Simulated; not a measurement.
Coulomb parameter of the 4f shell of the samarium ion Sm+ in the model configuration [Xe] 4f5.5 6s1.5, as a second difference U = [E(n + 0.5) + E(n - 0.5) - 2 E(n)] / (0.5)^2 with all orbitals relaxed. "Bare": the charge of the atom changes with n. "Screened": the 6s shell takes up the change at fixed total charge, which measures U(4f,4f) + U(6s,6s) - 2 U(4f,6s). Calculated with a radial shooting solver on a logarithmic mesh with Libxc functionals: scalar-relativistic Kohn-Sham, PBE, spin-unpolarised, spherical densities, finite nucleus; Fermi nuclear charge, rms radius 5.0819 fm. Estimate both.

Answer. U(bare) = 14.844 eV, U(screened by 6s) = 6.418 eV, against the Slater integral F0(4f,4f) = 26.794 eV with frozen orbitals.

Timing: 5 timed runs behind this needed 0.11 to 0.13 s of wall time each (median 0.12 s), on one thread (processor not recorded).
